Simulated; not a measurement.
Species: the thorium ion Th86+. Configuration: [He] 2s2 (the NIST ground configuration). Method: Dirac Kohn-Sham, relativistic LDA (MacDonald-Vosko exchange, VWN5 correlation), spin-unpolarised, spherical densities, finite nucleus; Fermi nuclear charge, rms radius 5.7848 fm; computed with a radial shooting solver on a logarithmic mesh with Libxc functionals. Some entries of the table are withheld. Estimate them.

orbital  occ.  eigenvalue (eV)  <r^2> (bohr^2)
1s1/2       2        -120915.4       0.0002792
2s1/2       2        -30480.84        0.003838
2p1/2       0              (1)        0.002601
2p3/2       0              (2)        0.003605
3s1/2       0        -12942.46             (3)

Answer. 
(1) 2p1/2 eigenvalue (eV): -30228.11
(2) 2p3/2 eigenvalue (eV): -26470.46
(3) 3s1/2 <r^2> (bohr^2): 0.02072

Run time: the run behind this took 0.02 s (wall time) on one thread (processor not recorded).
